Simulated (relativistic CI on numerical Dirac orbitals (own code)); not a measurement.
**Inner-shell lines of Db LXXVI**

Computed by Dirac-Coulomb-Breit CI, orbitals from a KLI potential per configuration, model QED (radiative potential, 1s self-energy scaled to tabulated hydrogen-like ionisation energies), valence Slater integrals scaled by 0.85 (own radial code, finite nucleus).

CI space (outside the closed core 1s2 2s2 3s2 3p6 3d10): 2p6.4s2, 2p5.4s2.4d, 2p5.4s2.5s, 2p5.4s2.5d, 2p5.4s.4p.5d, 2p6.4s.4p, 2p5.4s.4p.5s. Levels of other configurations are missing.

The table holds the strongest lines. The upper levels have an inner-shell vacancy. Auger decay, open to those above the ionisation limit, is not computed, and radiative decays to configurations outside the model are missing too. Absolute energies can be off by a few tenths of a per cent, and at this charge the scaling can make term splittings too narrow, so close lines can change order. LS names give the leading component, which can be well under half, for lower levels too. Brackets number the levels in order of energy.

| λ (Å) | Upper | Lower | A (s⁻¹) | gA (s⁻¹) |
| --- | --- | --- | --- | --- |
| 0.536625 | 2p5.4s2.4d 3P°_1 [8] | 2p6.4s2 1S_0 [1] | 2.23e+14 | 6.69e+14 |
| 0.533335 | 2p5.4s2.4d 1P°_1 [13] | 2p6.4s2 1S_0 [1] | 2.99e+15 | 8.96e+15 |
| 0.502306 | 2p5.4s.4p.5s 3D_3 [64] | 2p6.4s.4p 3P°_2 [4] | 7.66e+13 | 5.36e+14 |
| 0.490461 | 2p5.4s.4p.5d 3P_0 [59] | 2p6.4s.4p 3P°_1 [3] | 1.35e+15 | 1.35e+15 |
| 0.490442 | 2p5.4s.4p.5d 3D_1 [60] | 2p6.4s.4p 3P°_1 [3] | 1.29e+15 | 3.87e+15 |
| 0.490438 | 2p5.4s.4p.5d 3D_1 [49] | 2p6.4s.4p 3P°_0 [2] | 1.35e+15 | 4.05e+15 |
| 0.490417 | 2p5.4s.4p.5d 3D_2 [61] | 2p6.4s.4p 3P°_1 [3] | 1.27e+15 | 6.34e+15 |
| 0.490334 | 2p5.4s2.5d 1P°_1 [31] | 2p6.4s2 1S_0 [1] | 1.39e+15 | 4.18e+15 |
| 0.490297 | 2p5.4s.4p.5d 3D_3 [107] | 2p6.4s.4p 3P°_2 [4] | 2.12e+14 | 1.49e+15 |
| 0.490293 | 2p5.4s.4p.5d 1D_2 [121] | 2p6.4s.4p 1P°_1 [5] | 3.73e+14 | 1.86e+15 |
| 0.490243 | 2p5.4s.4p.5d 3P_2 [110] | 2p6.4s.4p 3P°_2 [4] | 9.71e+14 | 4.85e+15 |
| 0.490218 | 2p5.4s.4p.5d 1P_1 [125] | 2p6.4s.4p 1P°_1 [5] | 1.35e+15 | 4.05e+15 |
| 0.490213 | 2p5.4s.4p.5d 3P_1 [112] | 2p6.4s.4p 3P°_2 [4] | 1.29e+15 | 3.87e+15 |
| 0.490211 | 2p5.4s.4p.5d 3D_3 [113] | 2p6.4s.4p 3P°_2 [4] | 5.33e+14 | 3.73e+15 |
| 0.490204 | 2p5.4s.4p.5d 3P_2 [126] | 2p6.4s.4p 1P°_1 [5] | 3.64e+14 | 1.82e+15 |
| 0.490185 | 2p5.4s.4p.5d 3P_2 [114] | 2p6.4s.4p 3P°_2 [4] | 2.50e+14 | 1.25e+15 |
| 0.490184 | 2p5.4s.4p.5d 3P_0 [127] | 2p6.4s.4p 1P°_1 [5] | 1.38e+15 | 1.38e+15 |
| 0.490109 | 2p5.4s.4p.5d 3D_3 [117] | 2p6.4s.4p 3P°_2 [4] | 4.72e+14 | 3.30e+15 |
| 0.489999 | 2p5.4s.4p.5d 1D_2 [129] | 2p6.4s.4p 1P°_1 [5] | 5.60e+14 | 2.80e+15 |
| 0.489581 | 2p5.4s.4p.5d 3D_3 [128] | 2p6.4s.4p 3P°_2 [4] | 9.37e+13 | 6.56e+14 |
| 0.404778 | 2p5.4s2.4d 3D°_1 [131] | 2p6.4s2 1S_0 [1] | 2.31e+15 | 6.93e+15 |
| 0.378813 | 2p5.4s.4p.5d 3F_2 [149] | 2p6.4s.4p 3P°_1 [3] | 5.64e+14 | 2.82e+15 |
| 0.378795 | 2p5.4s.4p.5d 3D_1 [150] | 2p6.4s.4p 3P°_1 [3] | 9.06e+14 | 2.72e+15 |
| 0.378788 | 2p5.4s.4p.5d 3P_0 [151] | 2p6.4s.4p 3P°_1 [3] | 1.09e+15 | 1.09e+15 |
| 0.378772 | 2p5.4s.4p.5d 3D_1 [147] | 2p6.4s.4p 3P°_0 [2] | 9.51e+14 | 2.85e+15 |
| 0.378688 | 2p5.4s2.5d 3D°_1 [143] | 2p6.4s2 1S_0 [1] | 1.11e+15 | 3.33e+15 |
| 0.378632 | 2p5.4s.4p.5d 3D_1 [180] | 2p6.4s.4p 1P°_1 [5] | 5.45e+14 | 1.64e+15 |
| 0.378627 | 2p5.4s.4p.5d 3P_2 [174] | 2p6.4s.4p 3P°_2 [4] | 1.04e+15 | 5.21e+15 |
| 0.378604 | 2p5.4s.4p.5d 3D_1 [181] | 2p6.4s.4p 1P°_1 [5] | 5.39e+14 | 1.62e+15 |
| 0.378598 | 2p5.4s.4p.5d 3F_2 [182] | 2p6.4s.4p 1P°_1 [5] | 1.04e+15 | 5.21e+15 |
| 0.378597 | 2p5.4s.4p.5d 3P_1 [176] | 2p6.4s.4p 3P°_2 [4] | 9.72e+14 | 2.91e+15 |
| 0.378592 | 2p5.4s.4p.5d 3D_3 [177] | 2p6.4s.4p 3P°_2 [4] | 1.02e+15 | 7.12e+15 |
| 0.378582 | 2p5.4s.4p.5d 3P_0 [183] | 2p6.4s.4p 1P°_1 [5] | 1.09e+15 | 1.09e+15 |
| 0.37858 | 2p5.4s.4p.5d 3D_1 [152] | 2p6.4s.4p 3P°_1 [3] | 1.82e+14 | 5.45e+14 |
| 0.378572 | 2p5.4s.4p.5d 3D_2 [153] | 2p6.4s.4p 3P°_1 [3] | 4.99e+14 | 2.49e+15 |

The calculation behind this took 0.54 s on one thread (processor not recorded).
